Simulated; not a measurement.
Neutral europium, 63 electrons, occupied as [Xe] 4f6 5d1 6s1 6p1 (not the ground configuration).

All-electron calculation, scalar-relativistic Kohn-Sham, SCAN, spin-polarised, spherical densities, finite nucleus; open shells are filled with parallel spins first (spin-orbit coupling, left out, can overturn this in heavy ions); meta-GGA in the generalised Kohn-Sham scheme; Fermi nuclear charge, rms radius 5.1115 fm. Program: a radial shooting solver on a logarithmic mesh with Libxc functionals.

Energy parts (hartree):
total: -10845.1747
kinetic: 11618.0538
electron-nucleus: -26417.4699
Hartree: 4197.3911
exchange-correlation: -243.1496

Orbitals (lengths in bohr, moments of r in powers of bohr; r(90%) holds 90 % of the orbital's charge):
[
 {"orbital": "1s up", "occ.": "1", "eigenvalue (hartree)": "-1780.217", "r(90%)": "0.0403"},
 {"orbital": "1s down", "occ.": "1", "eigenvalue (hartree)": "-1780.216", "r(90%)": "0.0403"},
 {"orbital": "2s up", "occ.": "1", "eigenvalue (hartree)": "-293.3511", "r(90%)": "0.147"},
 {"orbital": "2s down", "occ.": "1", "eigenvalue (hartree)": "-293.3466", "r(90%)": "0.147"},
 {"orbital": "2p up", "occ.": "3", "eigenvalue (hartree)": "-261.2400", "r(90%)": "0.137"},
 {"orbital": "2p down", "occ.": "3", "eigenvalue (hartree)": "-261.2365", "r(90%)": "0.137"},
 {"orbital": "3s up", "occ.": "1", "eigenvalue (hartree)": "-65.16585", "r(90%)": "0.366"},
 {"orbital": "3s down", "occ.": "1", "eigenvalue (hartree)": "-65.06921", "r(90%)": "0.365"},
 {"orbital": "3p up", "occ.": "3", "eigenvalue (hartree)": "-55.09984", "r(90%)": "0.371"},
 {"orbital": "3p down", "occ.": "3", "eigenvalue (hartree)": "-55.00017", "r(90%)": "0.371"},
 {"orbital": "3d up", "occ.": "5", "eigenvalue (hartree)": "-41.64574", "r(90%)": "0.353"},
 {"orbital": "3d down", "occ.": "5", "eigenvalue (hartree)": "-41.56396", "r(90%)": "0.352"},
 {"orbital": "4s up", "occ.": "1", "eigenvalue (hartree)": "-13.39104", "r(90%)": "0.810"},
 {"orbital": "4s down", "occ.": "1", "eigenvalue (hartree)": "-13.15974", "r(90%)": "0.811"},
 {"orbital": "4p up", "occ.": "3", "eigenvalue (hartree)": "-10.05751", "r(90%)": "0.869"},
 {"orbital": "4p down", "occ.": "3", "eigenvalue (hartree)": "-9.82429", "r(90%)": "0.870"},
 {"orbital": "4d up", "occ.": "5", "eigenvalue (hartree)": "-5.40586", "r(90%)": "0.978"},
 {"orbital": "4d down", "occ.": "5", "eigenvalue (hartree)": "-5.16498", "r(90%)": "0.981"},
 {"orbital": "4f up", "occ.": "6", "eigenvalue (hartree)": "-0.41561", "r(90%)": "1.50"},
 {"orbital": "5s up", "occ.": "1", "eigenvalue (hartree)": "-1.86262", "r(90%)": "1.95"},
 {"orbital": "5s down", "occ.": "1", "eigenvalue (hartree)": "-1.78117", "r(90%)": "1.99"},
 {"orbital": "5p up", "occ.": "3", "eigenvalue (hartree)": "-1.05141", "r(90%)": "2.34"},
 {"orbital": "5p down", "occ.": "3", "eigenvalue (hartree)": "-0.98058", "r(90%)": "2.34"},
 {"orbital": "5d up", "occ.": "1", "eigenvalue (hartree)": "-0.15225", "r(90%)": "4.37"},
 {"orbital": "6s up", "occ.": "1", "eigenvalue (hartree)": "-0.20424", "r(90%)": "5.63"},
 {"orbital": "6p up", "occ.": "1", "eigenvalue (hartree)": "-0.08049", "r(90%)": "7.68"}
]

The highest occupied level is 6p up at -2.190 eV. The electron density at the nucleus is 6.055e+05 e/bohr^3 (large components only). Summed over all electrons, <r^2> = 93.03 bohr^2, which gives a Langevin (diamagnetic) susceptibility term of -73.7 x 10^-6 cm^3/mol. The density falls to 0.001 e/bohr^3 at r = 5.37 bohr.

Empty levels of this run are not shown, since the potential may be unsettled where no density lies.

The run behind this took 0.43 s of wall time on one thread (processor not recorded).
